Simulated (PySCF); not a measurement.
Spin states of [ZnH2]+, started from a rough parent molecule geometry. Each multiplicity (2, 4) was relaxed separately from this start (or a copy with other small noise):

```xyz
3

Zn     0.0148     0.0222    -0.0199
H      0.2713    -1.4973     0.1066
H     -0.2861     1.4750    -0.0866
```

Charge 1. Energies are electronic, without zero-point terms. Only these multiplicities were tried. The multiplicity alone is fixed; the spatial state is the one that the search reached.

Results with PBE0-D3(BJ)/def2-SVP (PySCF; unrestricted):

| state | ΔE (kcal/mol) | <S²> | point group | bonding | Hessian |
|---|---|---|---|---|---|
| doublet | 0.0 | 0.79 | C2v | same bonds, bent, 143° | minimum |
| quartet | 67.5 | 3.75 | C2v | complex of Zn + H + H (closest contact Zn···H 3.2 Å, total charge +1) | not proven a minimum (small imaginary modes left: 12i cm⁻¹) |

- doublet: distances Zn1–H2 1.648 Å, Zn1–H3 1.648 Å; angles at Zn1 143°.
- quartet: Shortest distance (Å): Zn1···H3 3.25.

quartet: Which piece holds the charge and spin is not read from the run.
quartet: Distances between the pieces and their soft modes are only loosely converged.
